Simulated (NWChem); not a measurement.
|  | SMILES | formula | geometry optimised at |
|---|---|---|---|
| A | [BeH][F] | BeHF | PBE-D3(BJ)/def2-SVP |
| B | [PH3]->[CuH] | CuPH4 | PBE-D3(BJ)/def2-SVP |
| C | COB(F)Cl | CH3BClFO | B3LYP/6-31G* (spherical d) |
| D | [O](C)[AlH][Cl] | CH4AlClO | PBE0/def2-SVP |

**Question.** Rank by dipole moment, lowest first, as NWChem gives it at PBE/def2-TZVP. Flexible species stand in one conformer each, which need not be the lowest.

**Answer.** A (0.68 D), D (1.11 D), C (2.42 D), B (5.12 D)
